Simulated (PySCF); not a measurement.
Several orderings of computed values.

All species are isolated and taken at one optimised geometry, non-relativistic unless stated. Electronic properties by PySCF.

The conformers computed, where there is a choice (atom-mapped SMILES and torsion angles):
- `[N:1]#[C:2][CH2:3]/[CH:4]=[CH:5]/[CH2:6][Cl:7]`: C2–C3–C4–C5 116°, C4–C5–C6–Cl7 -111°
- `[H]/[N:3]=[C:2](/[CH3:1])[CH2:4][CH:5]([Cl:6])[Cl:7]`: C1–C2–C4–C5 -106°, C2–C4–C5–Cl6 67°
- `[CH3:1][CH:2]([CH3:3])[C@H:4]([CH3:5])[OH:6]`: C1–C2–C4–C5 180°, H–O6–C4–C2 64°
- `[CH3:1][C@@H:2]([Cl:3])/[CH:4]=[CH:5]\[C:6]#[N:7]`: C1–C2–C4–C5 127°
- `[CH3:1][CH2:2][CH2:3][CH2:4][O:5][CH3:6]`: C1–C2–C3–C4 179°, C2–C3–C4–O5 -59°, C3–C4–O5–C6 -72°
- `[CH3:1][CH2:2]/[C:3]([Cl:4])=[CH:5]\[C:6]#[N:7]`: C1–C2–C3–Cl4 70°
- `[CH3:1][CH2:2][C@H:3]([CH3:4])[O:5][CH3:6]`: C1–C2–C3–C4 -170°, C2–C3–O5–C6 -160°

The conformers of `C#C[C@@]1(C)CSCC1=O` aren't listed.

**Question.** Rank by lowest triplet excitation (Tamm–Dancoff), highest first (TDA PBE0/def2-SVPD at GFN2-xTB geometries).
A. `C[N+]1=CC=CC=C1`
B. `[H]/N=C(/C)CC(Cl)Cl`
C. `N#CC/C=C/CCl`
D. `C#C[C@@]1(C)CSCC1=O`

**Answer.** B (4.36 eV), C (4.26 eV), A (4.14 eV), D (3.69 eV).

**Question.** Give the two extremes of that set in kJ/mol.

**Answer.** `C#C[C@@]1(C)CSCC1=O`: 356 kJ/mol; `[H]/N=C(/C)CC(Cl)Cl`: 421 kJ/mol.

**Question.** Rank by HOMO–LUMO gap, highest first (PBE0/def2-SVPD at GFN2-xTB geometries).
A. `CC(C)[C@H](C)O`
B. `C[n+]1ccccc1`
C. `N#CC/C=C/CCl`
D. `C([C@@]1(C)CSCC1=O)#C`

**Answer.** A (8.36 eV), C (7.27 eV), B (6.43 eV), D (5.39 eV).

**Question.** By how much do the two ends of that ranking differ?

**Answer.** By 2.97 eV, between `CC(C)[C@H](C)O` and `C#C[C@@]1(C)CSCC1=O`.

**Question.** Rank by static isotropic polarisability, highest first (PBE0/def2-SVPD at GFN2-xTB geometries).
A. `C[C@@H](Cl)/C=C\C#N`
B. `C[n+]1ccccc1`
C. `C#C[C@@]1(C)CSCC1=O`
D. `[H]/N=C(/C)CC(Cl)Cl`

**Answer.** C (97.8 au), D (84.0 au), A (79.9 au), B (68.0 au).

**Question.** Rank by electronic spatial extent ⟨r²⟩ about the centre of nuclear charge, lowest first (PBE0/def2-SVPD at GFN2-xTB geometries).
A. `[C@H](C(C)C)(O)C`
B. `C(#N)C/C=C/CCl`
C. `CCCCOC`
D. `Cl[C@@H](/C=C\C#N)C`
E. `CC/C(Cl)=C\C#N`
F. `C(/C(=N\[H])C)C(Cl)Cl`

**Answer.** A (694 bohr²), C (845 bohr²), E (1052 bohr²), D (1069 bohr²), F (1288 bohr²), B (1553 bohr²).

**Question.** By how much do the two ends of that ranking differ?

**Answer.** By 859 bohr², between `N#CC/C=C/CCl` and `CC(C)[C@H](C)O`.

**Question.** Rank by lowest singlet excitation, highest first (TDDFT PBE0/def2-SVPD at GFN2-xTB geometries).
A. `C#C[C@@]1(C)CSCC1=O`
B. `N#CC/C=C/CCl`
C. `C[n+]1ccccc1`
D. `CC(C)[C@H](C)O`
E. `[H]/N=C(/C)CC(Cl)Cl`
F. `C[C@@H](Cl)/C=C\C#N`

**Answer.** D (6.98 eV), B (6.38 eV), F (5.66 eV), C (5.53 eV), E (5.13 eV), A (4.15 eV).

**Question.** Give the two extremes of that set as wavelengths.

**Answer.** `C#C[C@@]1(C)CSCC1=O`: 299 nm; `CC(C)[C@H](C)O`: 178 nm.

**Question.** Rank by dipole moment, highest first (PBE0/def2-SVPD at GFN2-xTB geometries).
A. `CC/C(Cl)=C\C#N`
B. `C(#N)C/C=C/CCl`
C. `CC[C@H](C)OC`
D. `C/C(CC(Cl)Cl)=N/[H]`
E. `C(C)(C)[C@H](C)O`

**Answer.** A (3.11 D), B (1.97 D), E (1.64 D), D (1.36 D), C (1.16 D).

Timing: 9 timed runs behind this (TDDFT PBE0/def2-SVPD; inputs of 13 to 18 atoms) took 20 s to 2.3 min of wall time each (median 38 s), on one thread of various Arm Neoverse and Intel Xeon processors (where recorded). Some hosts were shared, so the times are rough.
